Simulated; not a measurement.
Sg3+, 103 electrons, occupied as [Hg] 5f14 6p4 6d3 7p2 (not the ground configuration).

Method: scalar-relativistic Kohn-Sham, RPBE, spin-polarised, spherical densities, point nucleus; open shells are filled with parallel spins first (spin-orbit coupling, left out, can overturn this in heavy ions); computed with a radial shooting solver on a logarithmic mesh with Libxc functionals.

Energy parts (eV):
part                       energy
total                 -1102876.11
kinetic                1412470.53
electron-nucleus      -2893768.10
Hartree                 395158.71
exchange-correlation    -16737.25

Orbitals (lengths in bohr, moments of r in powers of bohr):
orbital	occ.	eigenvalue (eV)	<1/r>	<r^4>	<r>
1s up	1	-166583.0	165.8	8.656e-08	0.01081
1s down	1	-166582.8	165.8	8.656e-08	0.01081
2s up	1	-33055.53	39.04	0.00001096	0.04539
2s down	1	-33055.35	39.04	0.00001096	0.04539
2p up	3	-25639.45	29.09	0.00001217	0.04466
2p down	3	-25639.24	29.09	0.00001217	0.04466
3s up	1	-8741.176	14.05	0.0003880	0.1180
3s down	1	-8741.063	14.05	0.0003880	0.1180
3p up	3	-6748.193	11.35	0.0005382	0.1263
3p down	3	-6748.078	11.35	0.0005381	0.1263
3d up	5	-5420.307	10.31	0.0004272	0.1159
3d down	5	-5420.157	10.31	0.0004272	0.1159
4s up	1	-2441.891	6.147	0.007360	0.2524
4s down	1	-2441.678	6.147	0.007360	0.2524
4p up	3	-1796.787	5.115	0.01138	0.2796
4p down	3	-1796.577	5.115	0.01138	0.2796
4d up	5	-1290.673	4.596	0.01388	0.2886
4d down	5	-1290.438	4.596	0.01387	0.2886
4f up	7	-799.2440	4.249	0.01323	0.2762
4f down	7	-799.0225	4.250	0.01323	0.2762
5s up	1	-623.8948	2.877	0.1127	0.5047
5s down	1	-623.4091	2.877	0.1127	0.5048
5p up	3	-413.7105	2.388	0.2008	0.5795
5p down	3	-413.3098	2.388	0.2004	0.5795
5d up	5	-235.0258	2.022	0.3659	0.6618
5d down	5	-234.5368	2.024	0.3615	0.6606
5f up	7	-71.3637	1.530	1.307	0.8533
5f down	7	-70.0393	1.548	1.215	0.8414
6s up	1	-132.9259	1.258	2.281	1.069
6s down	1	-130.2442	1.273	2.206	1.060
6p up	3	-80.5630	0.9799	5.541	1.326
6p down	1	-76.6149	0.9905	5.457	1.317
6d up	3	-38.6072	0.6989	21.07	1.814
6d down	0	-34.3575	0.6928	22.06	1.832
6f up	0	-13.4603	0.3493	308.3	3.517
7s up	0	-36.5243	0.5368	55.08	2.382
7s down	0	-33.0822	0.5319	55.08	2.387
7p up	2	-24.6975	0.4188	142.3	3.016
7d up	0	-14.4407	0.3024	560.7	4.232

The highest occupied level is 7p up at -24.697 eV. The configuration is held as typed, so some empty levels lie below it. Summed over all electrons, <r^2> = 64.48 bohr^2, which gives a Langevin (diamagnetic) susceptibility term of -51.1 x 10^-6 cm^3/mol. Spin moment in Bohr magnetons: 7. The density falls to 0.001 e/bohr^3 at r = 4.43 bohr.

Timing: the run behind this needed 0.47 s of wall time on one thread (processor not recorded).
